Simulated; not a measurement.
Reactions of C₂H₇AlSSi (`C[SiH]1[CH2][Al]1[SH]`).

Calculated with an electronic-structure code (gas phase, PBE0-D4/def2-TZVP geometries, no zero-point term in ΔE). CCSD(T)/CBS adds triple-zeta CCSD(T) − MP2 to the extrapolated MP2 energy (def2 sets, frozen cores). This one scheme is used for every species, atoms too. Functionals use def2-TZVPP. Open shells (•) are unrestricted, without spin–orbit coupling. Spin–orbit coupling would lower the free atoms: a little for Al, C, S, Si. One conformer a species, not always the lowest.

```csv
reaction,CCSD/CBS(def2) (kJ/mol),ωB97X-V (kJ/mol),ωB97M-V (kJ/mol),B2PLYP (kJ/mol),CCSD(T)/CBS(def2) (kJ/mol)
`C[SiH]1[CH2][Al]1[SH]` + H₂ → `C[SiH]1[CH2][AlH]1` + H₂S,96,95,97,98,102
`C[SiH]1[CH2][Al]1[SH]` → `[AlH2][C@H]1C[Si@@H]1S`,77,72,72,80,77
`C[SiH]1[CH2][Al]1[SH]` → `C=C[SiH2][S][AlH2]`,-66,-58,-59,-60,-62
`C[SiH]1[CH2][Al]1[SH]` + `S[SiH]1CC1` → `CS[SiH]1CC1` + `[SH][Al]1[CH2][SiH2]1`,54,52,55,53,54
`C[SiH]1[CH2][Al]1[SH]` + `O[Si](O)(F)F` → `CO[Si](O)(F)F` + `[SH][Al]1[CH2][SiH2]1`,95,88,95,92,97
`C[SiH]1[CH2][Al]1[SH]` + H₂ → `[SH][Al]1[CH2][SiH2]1` + CH₄,-31,-30,-27,-33,-26
`C[SiH]1[CH2][Al]1[SH]` → `[CH2]` (triplet) + `[SH][Al]1[CH2][SiH2]1`,465,485,480,466,477
`C[SiH]1[CH2][Al]1[SH]` → Al• + 2 C• + 7 H• + S• + Si•,4018,4098,4092,4016,4079
```

Largest T1 diagnostic: 0.018, for Al•.

Wall times of runs on species here (2 to 13 atoms): PBE0-D4/def2-TZVPP single point (13 runs), 0.05 to 4.7 s each; CCSD(T)/def2-TZVPP single point (13 runs), 0.1 s to 4.6 min each. They ran on 2 to 4 threads of various AMD EPYC, Arm Neoverse and Intel Xeon processors (where recorded). Some hosts were shared, and the program was a development build.
